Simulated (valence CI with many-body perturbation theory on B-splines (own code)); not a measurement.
## Which ion has this spectrum?

A relativistic CI+MBPT calculation for an atom or ion with 32 electrons gives these levels (× 10³ cm⁻¹):

```
J  Parity       E     g
0    even    0.00      
1    even  6855.6  1.49
2    even  6910.3  1.15
2     odd  8506.3  1.50
1     odd  8698.8  1.12
2     odd  9168.8  0.75
1     odd  9447.7  0.84
2     odd   10570  1.28
3     odd   10590  1.10
1    even   10838  0.47
2    even   10898  1.10
3    even   12203  1.33
2    even   12317  1.04
3    even   12999  0.81
```

The energies are calculated, and their last digits are not significant.

Which is it?
A. Hs76+
B. Nh81+
C. Mt77+
D. Ds78+

D. Ds78+, ground level (4s^2 4p1/2^2) J=0.

Run time: the run behind this took 2.2 min on one thread of Arm Neoverse V2. The host was shared, so the time is rough.
